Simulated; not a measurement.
Values are calculated unless marked as measured or tabulated.
Dynamic dipole polarisability and lines of the nobelium ion No23+, [Xe] 4f14 5d10 6s1. Level of theory: scalar-relativistic Kohn-Sham, LB94 model potential, spin-polarised, spherical densities, finite nucleus; open shells are filled with parallel spins first (spin-orbit coupling, left out, can overturn this in heavy ions); Fermi nuclear charge, rms radius of each element as measured or else 0.836 A^(1/3) + 0.57 fm (a radial shooting solver on a logarithmic mesh with Libxc functionals). Time-dependent linear response with the Hartree and adiabatic LDA kernel, continuum included through the Sternheimer equations, no spin-orbit coupling, so fine structure and intercombination lines are absent. Lines are the poles of the dipole polarisability below minus the highest occupied eigenvalue, found on a grid refined at the orbital gaps; the lowest seven at most are given, and weak or close lines can be missed. The first line takes the name of the lowest orbital gap if no other gap lies below it; otherwise a line is named after a gap within 0.6 % of it, if that gap stands alone.

photon energy (eV),alpha (bohr^3)
0,0.4002
8.778,0.4028
61.445,0.7925
114.11,0.2688
166.78,0.9309
219.45,1.230
272.11,-0.2503
324.78,-0.2109
377.45,-0.05310
430.12,-0.04525
482.78,-0.05059

Lines (eV, oscillator strength): 72.495 (17.10 nm, 6s-6p), f = 1.02; 166.97 (7.426 nm, unassigned), f = 0.0177; 167.26 (7.413 nm, unassigned), f = 0.00997; 196.66 (6.305 nm, unassigned), f = 9.59; 221.81 (5.590 nm, unassigned), f = 2.79; 238.27 (5.204 nm, 6s-7p), f = 0.0576; 316.34 (3.919 nm, 5p-6s down), f = 0.0113. Higher lines, where found, are left out when the end of the mesh affects them. Those listed give 93 % of the static polarisability (sum of f/w^2). Orbital energy gaps for comparison: 6s-6p 70.963 eV; 5d-5f down 163.55 eV; 5d-5f 163.79 eV; 5d-6p down 218.83 eV; 5d-6p 219.24 eV.

Timing: the calculation behind this needed 21 s (wall time) on one thread (processor not recorded).
